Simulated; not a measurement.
Two isomers of CH9GePSi: A = `[CH3][GeH]([SiH3])[PH2]`, B = `[SiH3][CH2][GeH2][PH2]`.

Calculated with an electronic-structure code (gas phase, PBE0-D4/def2-TZVP geometries, no zero-point term in ΔE). CCSD(T)/CBS is the MP2 limit (def2-TZVPP, def2-QZVPP) plus CCSD(T) − MP2 in def2-TZVPP, frozen cores. DFT in def2-TZVPP. B3LYP here is the variant with VWN-RPA as its local correlation; programs differ in this. For Ge outer-core shells are correlated without core-valence functions, which leaves a few kJ/mol of doubt a bond. Scalar relativity is left out up to krypton. Each species was taken in one conformer, which may not be the lowest.

(1) Which isomer does CCSD(T)/CBS put lower? Give the gap. (An estimate is asked.)

(2) Give E(B) − E(A) in kcal/mol with B3LYP-D4, ωB97M-V, PBE0-D4, CCSD(T)/def2-TZVPP, B3LYP, r2SCAN-D4, B2PLYP. (Best estimate.)

Largest T1 diagnostic: 0.012.

Answers

(1) The program gave: A, by 4.0 kcal/mol.

(2) The calculation gave: B3LYP-D4 5.2, ωB97M-V 3.6, PBE0-D4 5.8, CCSD(T)/def2-TZVPP 4.0, B3LYP 5.0, r2SCAN-D4 5.1, B2PLYP 4.3. None reverses the order clearly.

From PBE to PBE0 (25 % exact exchange), in def2-TZVPP and without D4, E(B) − E(A) moves by −0.8 kcal/mol. In def2-TZVPP, CCSD(T) changes the Hartree–Fock value by +1.3 kcal/mol (the triples alone add +0.2 kcal/mol) and MP2 changes it by +0.8 kcal/mol.

Wall-clock times of runs on species here (13 atoms): PBE0-D4/def2-TZVPP single point (2 runs), 4.7 to 5.5 s each; B97M-V/def2-TZVPP single point, 9 s; MP2/def2-QZVPP single point (2 runs), 30 to 45 s each; CCSD(T)/def2-TZVPP single point (2 runs), 4.1 to 4.5 min each. They ran on 4 threads of Arm Neoverse V2 or virtual AMD Turin. The hosts were shared, and the program was a development build.
